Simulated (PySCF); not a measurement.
C4H4FOSi (doublet state).
Structure used (GFN2-xTB), in Å, numbered top down from 1:
```xyz
11
C4H4FOSi angstrom
O     -2.8664    1.3605    0.7625
C     -1.7666    0.9715    0.5470
C     -0.3743    1.3270    0.8374
C      0.1889    0.2940    0.1830
Si     1.9153   -0.3405   -0.1564
F      1.6970   -1.8796   -0.5818
C     -1.1786   -0.2430   -0.2324
H      2.7332   -0.3710    1.0430
H      2.4967    0.3000   -1.3259
H     -1.4507   -1.2054    0.1981
H     -1.3892   -0.2109   -1.3004
```

The hyperfine couplings belong to this conformer and change with its torsions.

As a line formula: `F[SiH2]C1CC([C]=1)=O` [radical].

Method: UKS B3LYP, pcH-1 on C F H O Si, non-relativistic, mean-field spin-orbit, GIAO in PySCF. Geometry: GFN2-xTB, one conformer, isolated molecule. The geometry wasn't refined by DFT: couplings that depend on bond lengths, twists or pyramidal angles can differ widely from those at the functional's own minimum. Stability of the SCF solution: not tested.

Principal values of hyperfine tensors in MHz (contact, dipolar and spin–orbit terms together), for some of the nuclei:

| atom | isotope | A1 | A2 | A3 |
| --- | --- | --- | --- | --- |
| C3 | 13C | 222.18 | 238.32 | 427.37 |
| C7 | 13C | 132.91 | 134.85 | 168.47 |
| H10 | 1H | 12.42 | 17.84 | 26.63 |
| C4 | 13C | -3.32 | 18.78 | 38.40 |
| H11 | 1H | 10.50 | 15.92 | 24.77 |
| Si5 | 29Si | -10.88 | -7.48 | -7.22 |
| H9 | 1H | -4.55 | -4.26 | -0.84 |
| O1 | 17O | -14.73 | 1.48 | 5.30 |

Q: Give the isotropic coupling of each nucleus in MHz and in mT (g = 2.0021), and the anisotropic part.

A: a_iso is a third of the trace, T = A − a_iso, and a(mT) = a(MHz)/(g × 13.996). The tensors hold a spin–orbit part: the run splits a_iso into a_FC + a_SO, and T includes its anisotropic share.

```
atom  a_iso (MHz)    a_FC   a_SO  a_iso (mT)      T1      T2      T3
  C3       295.96  296.09  -0.13      10.562  -73.78  -57.63  131.41
  C7       145.41  145.42  -0.01       5.189  -12.50  -10.56   23.06
 H10        18.96   18.96   0.00       0.677   -6.54   -1.12    7.66
  C4        17.96   17.94   0.02       0.641  -21.27    0.82   20.45
 H11        17.06   17.06   0.00       0.609   -6.56   -1.14    7.71
 Si5        -8.53   -8.54   0.01      -0.304   -2.35    1.05    1.31
  H9        -3.22   -3.22   0.00      -0.115   -1.33   -1.04    2.38
  O1        -2.65   -2.65   0.00      -0.095  -12.08    4.12    7.95
```

Q: What spin density at the nucleus of O1 lies behind its contact coupling (g_N = -0.75752)?

A: a_FC = (2μ0/3) gₑ μB g_N μN ρ(0)/(2S·h) = 800.24 MHz × g_N × ρ(0)/(2S), with ρ in bohr⁻³. With a_FC = -2.65 MHz and 2S = 1, ρ(0) = 0.004375 bohr⁻³. The nuclear moment is negative, so coupling and spin density have opposite signs.

Q: C2 (13C, g_N = 1.40482) isn't in the table. Its spin density at the nucleus is 0.0137 bohr⁻³. What is its contact coupling?

A: By the same relation, a_FC = 15.40 MHz. Its full tensor has the principal values 1.46, 5.80, 38.81 MHz.

Q: Which nucleus of the table has the largest anisotropic coupling, and what is its form?

A: C3: -73.8, -57.6, 131.4 MHz (the dipolar term alone has -73.6, -57.7, 131.3), rhombic: the two smaller values differ by 12 % of the largest.

Q: In a single crystal, with the field along each principal axis of the tensor of C7 in turn, what first-order splitting does this nucleus give (isotropic g, quadrupole terms neglected)?

A: 2 lines (I = 1/2), spaced by |A_i|/(g × 13.996): 4.74, 4.81, 6.01 mT along the axes of A1, A2 and A3.

Cost: the PySCF run behind this (11 atoms in its input) took 53 s (wall time) on one thread of Arm Neoverse V1, with a peak memory of 0.77 GiB. The host was shared with other jobs, which can slow a run.
